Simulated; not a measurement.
Species: H4NSi, SMILES `[NH+][SiH3]` (charge 1, multiplicity 3).

### Question
Give a relaxed geometry from PBE0-D3(BJ)/def2-TZVP.

### Answer
Several could match; the one computed here: the end point of this relaxation (other conformers can exist; outside a Z-matrix the atoms follow the SMILES, hydrogens last).
Z-matrix (Å, degrees):
```
Si
H 1 1.4803
H 1 1.4803 2 116.75
H 1 1.4803 2 116.76 3 144.97
N 1 1.8078 2 100.52 3 -107.52
H 5 1.0264 4 144.93 1 179.93
```
